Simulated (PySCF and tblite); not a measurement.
C₅H₆BrNS, numbered as in [CH3:1][CH2:2][c:3]1[n:4][s:5][cH:6][c:7]1[Br:8]. Level: PBE0-D3(BJ)/pcSseg-1//GFN2-xTB, thermal terms from GFN2-xTB, symmetry numbers and mirror pairs counted. Conformers within 2.5 kcal/mol (GFN2-xTB free energy) were kept, 3 at most. GIAO shieldings: PBE0/pcSseg-1. Shifts are against TMS (¹H), TMS (¹³C), NH3 (¹⁵N) at the same level. Codes: tblite and PySCF.

Torsions listed: C1–C2–C3–N4. Of a mirror pair one member is shown.

Two conformers hold nearly all the population. I: 0°; δ(C1) = 12.21 ppm. II: 99°; δ(C1) = 16.19 ppm. The average over the ensemble at 298.15 K is 13.97 ppm.

Task: What populations and free-energy difference follow from a two-state model?

Result: p(I) = (13.97 − 16.19)/(12.21 − 16.19) = 0.56, so K = p(II)/p(I) = 0.79 and G(II) − G(I) = −RT ln K = 0.14 kcal/mol. One of the two counts twice, as a mirror pair, which this difference holds. The weights computed directly are 55.9 % and 44.1 %.

Spin–orbit effects of the heavy atoms on shieldings are missing.


¹⁵N shifts are against a computed isolated NH3 molecule, about 20 ppm from the liquid.

Conformer gaps in pcSseg-1 on xTB geometries can be 2 kcal/mol off for S=O, P=O and other polar bonds.

Run time: the run behind this (14 atoms in its input) took 56 s of wall time on one thread of AMD EPYC 7R43. The host was shared with other jobs, which can slow a run.
